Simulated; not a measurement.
Species: Fe. Configuration: [Ar] 3d6 4s2.

All-electron calculation, Dirac Kohn-Sham, PBE, spin-unpolarised, spherical densities, point nucleus; open shells are shared between the two j in proportion to 2j + 1. Program: a radial shooting solver on a logarithmic mesh with Libxc functionals.

Energy parts (hartree):
part                       energy
total                 -1272.47554
kinetic                1290.16627
electron-nucleus      -3045.38883
Hartree                 538.32758
exchange-correlation    -55.58055

Orbitals (lengths in bohr, moments of r in powers of bohr; <r^-3> diverges for s and p1/2; r(90%) holds 90 % of the orbital's charge):
orbital,occ.,eigenvalue (hartree),<r^-3>,r(90%)
1s1/2,2,-257.1500,-,0.104
2s1/2,2,-30.11568,-,0.414
2p1/2,2,-25.96642,-,0.383
2p3/2,4,-25.50775,469.2,0.387
3s1/2,2,-3.45430,-,1.21
3p1/2,2,-2.24400,-,1.31
3p3/2,4,-2.18733,58.37,1.33
3d3/2,2.4,-0.27917,4.964,2.01
3d5/2,3.6,-0.27358,4.868,2.02
4s1/2,2,-0.19446,-,4.58

The highest occupied level is 4s1/2 at -5.292 eV. For comparison, the ionisation energy in NIST's Atomic Spectra Database is 7.902 eV (measured). In exact Kohn-Sham theory the highest level is minus the ionisation energy, but local and semilocal functionals leave it too shallow, through self-interaction and a potential that decays too fast; potentials with the right tail come closer.

Beside tabulated values, note that spin-unpolarised runs miss the spin-polarisation part of the exchange energy of open shells.

Cost: the run behind this took 0.11 s (wall time) on one thread (processor not recorded).
